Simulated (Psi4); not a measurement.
Psi4 was given this input:
```
memory 2 GB

molecule mol {
0 1
Si   -0.288906    0.946481    0.771451
H     0.382608    2.122327    0.129654
Si    0.207329   -0.807678   -0.597427
H     0.996315   -0.861303   -1.840963
H    -1.091687   -1.388386   -0.989240
H     0.854851   -1.815878    0.264216
}

set {
  basis cc-pv(d+d)z
  reference rhf
  freeze_core true
}

energy('mp2')
print_variables()
```

**Question.** Estimate the number of basis functions that Psi4 with MP2/cc-pV(D+d)Z returns for this input.

**Answer.** 66

**Question.** Predict the nuclear repulsion energy from MP2/cc-pV(D+d)Z.

**Answer.** 76.0989 Eh

**Question.** Predict the MP2 correlation energy from MP2/cc-pV(D+d)Z.

**Answer.** -0.1875 Eh

**Question.** What total energy does MP2/cc-pV(D+d)Z give?

**Answer.** -580.3033 Eh
